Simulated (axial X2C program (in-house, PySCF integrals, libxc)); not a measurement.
## Worked dissociation energy of FrI⁺: BHandHLYP, scalar-relativistic

Computed with an in-house all-electron X2C program for linear molecules (integrals from PySCF). Spin-free means the one-electron spin-free X2C Hamiltonian. Basis: Fr dyall-v2z [13s15p10d5f], I dyall-v2z [9s9p7d] (cores contracted in-house); Gaussian nuclei, density fitting, unrestricted open shells. Masses: Fr 223.020 u, I 126.904 u.

Molecular state: M_S = 1/2, Λ = 1 (beyond evenly filled blocks: π+α, π+β, π-α).

- E(Fr+) (2M_S = 0, M_L = 0): -24265.069170 hartree
- E(I) (2M_S = 1, M_L = 1): -7115.656388 hartree
- E(FrI⁺) at Re: -31380.732048 hartree
- ωe: 38.5 cm⁻¹
- ωexe: 0.347 cm⁻¹

**Question.** Work out De and D0.

**Answer.** De = -24265.069170 + (-7115.656388) − (-31380.732048) = 0.00649 hartree = 0.177 eV. The zero-point energy is ωe/2 − ωexe/4 = 19 cm⁻¹ = 0.002 eV, so D0 = 0.174 eV.

The state is a single determinant with fixed occupations, the lowest that a limited PBE0 search found. De is counted from the lowest determinant-based energies of the atoms at the same level, without counterpoise correction. Other states lie close and PBE0, whose exact exchange favours high spin, may order them wrongly; the determinant shown need not be the ground state. The nearest other spin-free determinant of the search, M_S = 1/2, Λ = 0, lies 0.25 eV up at the distance of the search. The functionals have no current-density term, which raises determinants with orbital currents, atoms included. Spin-free De lacks the spin–orbit lowering of the heavy p-block atom, a tenth of an eV or more for 4p and 5p, up to an eV for 6p and one to two eV for 7p atoms, less what an open-shell molecule gains itself.

Each atomic determinant is the lowest at this level and need not be a pure term. Totals compare only within one Hamiltonian and basis.

Timing: the run behind this (2 atoms in its input) took 11 s of wall time on one thread of Arm Neoverse N1. The host was shared with other jobs.
